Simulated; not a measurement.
Cn, configuration [Rn] 5f14 6d9 7s2 7p1 (a chosen configuration; the ground configuration is not known).

All-electron calculation, scalar-relativistic Kohn-Sham, PBEsol, spin-polarised, spherical densities, finite nucleus; open shells are filled with parallel spins first (spin-orbit coupling, left out, can overturn this in heavy ions); Fermi nuclear charge, rms radius 6.07 fm (estimated from 0.836 A^(1/3) + 0.57 fm). Program: a radial shooting solver on a logarithmic mesh with Libxc functionals.

Energy parts (eV):
part                       energy
total                 -1276170.14
kinetic                1688365.14
electron-nucleus      -3400699.46
Hartree                 454456.53
exchange-correlation    -18292.35

Orbitals (lengths in bohr, moments of r in powers of bohr; r(90%) holds 90 % of the orbital's charge):
| orbital | occ. | eigenvalue (eV) | r(90%) | <r^4> |
|---|---|---|---|---|
| 1s up | 1 | -192091.5 | 0.0187 | 6.229e-08 |
| 1s down | 1 | -192091.5 | 0.0187 | 6.229e-08 |
| 2s up | 1 | -39101.56 | 0.0653 | 7.579e-06 |
| 2s down | 1 | -39101.52 | 0.0653 | 7.579e-06 |
| 2p up | 3 | -29388.78 | 0.0685 | 9.216e-06 |
| 2p down | 3 | -29388.75 | 0.0685 | 9.216e-06 |
| 3s up | 1 | -10475.55 | 0.159 | 0.0002702 |
| 3s down | 1 | -10475.53 | 0.159 | 0.0002702 |
| 3p up | 3 | -7884.487 | 0.176 | 0.0004017 |
| 3p down | 3 | -7884.467 | 0.176 | 0.0004017 |
| 3d up | 5 | -6308.870 | 0.167 | 0.0003246 |
| 3d down | 5 | -6308.840 | 0.167 | 0.0003246 |
| 4s up | 1 | -2988.120 | 0.328 | 0.005044 |
| 4s down | 1 | -2988.085 | 0.328 | 0.005044 |
| 4p up | 3 | -2149.764 | 0.371 | 0.008216 |
| 4p down | 3 | -2149.732 | 0.371 | 0.008216 |
| 4d up | 5 | -1550.490 | 0.392 | 0.01001 |
| 4d down | 5 | -1550.452 | 0.392 | 0.01001 |
| 4f up | 7 | -993.8826 | 0.384 | 0.009100 |
| 4f down | 7 | -993.8465 | 0.384 | 0.009100 |
| 5s up | 1 | -773.3853 | 0.637 | 0.07294 |
| 5s down | 1 | -773.3071 | 0.637 | 0.07294 |
| 5p up | 3 | -494.2536 | 0.742 | 0.1339 |
| 5p down | 3 | -494.1831 | 0.742 | 0.1339 |
| 5d up | 5 | -276.2765 | 0.852 | 0.2305 |
| 5d down | 5 | -276.2033 | 0.852 | 0.2303 |
| 5f up | 7 | -77.1174 | 1.07 | 0.5737 |
| 5f down | 7 | -76.9889 | 1.07 | 0.5706 |
| 6s up | 1 | -140.3816 | 1.30 | 1.282 |
| 6s down | 1 | -140.1094 | 1.30 | 1.277 |
| 6p up | 3 | -65.7547 | 1.66 | 3.334 |
| 6p down | 3 | -65.2844 | 1.66 | 3.316 |
| 6d up | 5 | -12.0010 | 2.56 | 19.56 |
| 6d down | 4 | -11.3462 | 2.55 | 19.23 |
| 7s up | 1 | -12.2490 | 3.45 | 62.04 |
| 7s down | 1 | -11.5063 | 3.44 | 61.42 |
| 7p up | 1 | -2.4304 | 6.21 | 656.2 |

The highest occupied level is 7p up at -2.430 eV. The electron density at the nucleus is 4.048e+07 e/bohr^3 (large components only). The density falls to 0.001 e/bohr^3 at r = 4.64 bohr. Spin moment in Bohr magnetons: 2. Summed over all electrons, <r^2> = 89.64 bohr^2, which gives a Langevin (diamagnetic) susceptibility term of -71 x 10^-6 cm^3/mol. The spin density at the nucleus is -54.42 e/bohr^3 (1s -1.12, 2s -2.97, 3s 1.38, 4s 1.86, 5s 0.02, 6s -38.68, 7s -14.92).

Time and hardware: the run behind this took 0.33 s (wall time) on one thread (processor not recorded).
